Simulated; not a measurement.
`CO[SiH2][AlH2]` → `C[SiH2][AlH][OH]`  (isomerisation)

Isolated molecules relaxed with PBE0-D4/def2-TZVP; ΔE leaves out vibrations. CBS: MP2 limit from def2 TZ/QZ plus the TZ coupled-cluster correction, frozen cores. DFT in def2-TZVPP. Each species was taken in one conformer, which may not be the lowest.

| level | ΔE (kJ/mol) |
| --- | --- |
| PBE0 | -160.0 |
| r2SCANh | -163.8 |

Q: What does CCSD(T)/CBS give? (Estimate.)

A: the program gave: -162.5 kJ/mol. The listed levels differ from it by 2.5, -1.3 kJ/mol.

Largest T1 diagnostic among the species: 0.012.

Leaving LDA and LC-ωPBE aside and taking each functional with its dispersion term where it has one, the values, not all of them listed here, spread over 13.2 kJ/mol, from r2SCAN-D4 to BHLYP-D4. From BLYP to BHLYP (50 % exact exchange), in def2-TZVPP and without D4, ΔE moves by +4.2 kJ/mol.

CCSD(T)/CBS has its own doubt, a few kJ/mol and more with outer-core shells, so smaller differences from it don't rank the levels.

Wall-clock times of runs on species here (11 atoms): LC-wPBE/def2-TZVPP single point (2 runs), 3 to 4.3 s each; CCSD(T)/def2-TZVPP single point (2 runs), 3.8 to 9.1 min each. They ran on 2 threads of Arm Neoverse V1 or Intel Xeon Platinum 8488C. The hosts were shared, so the times are rough. The program was a development build.
